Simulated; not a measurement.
This triplet is an excited state, 0.14 eV above the relaxed singlet at the level frozen-core SC-NEVPT2@CASSCF(2e,2o)/cc-pVTZ.

A geometry relaxed with PBE0-D3(BJ)/def2-TZVP, charge 0, multiplicity 3:

```xyz
8

O      2.7753    -0.1008     0.6075
C      1.7823    -0.1118    -0.1079
C      0.4572     0.0020     0.3696
Si    -1.3618     0.0886     0.2452
H      1.8883    -0.2153    -1.2084
H     -1.8104     1.3847     0.8118
H     -1.9400    -1.0343     1.0241
H     -1.7910    -0.0131    -1.1762
```

Task: Write the SMILES of this molecule.

Result: `O=C[C][SiH3]`
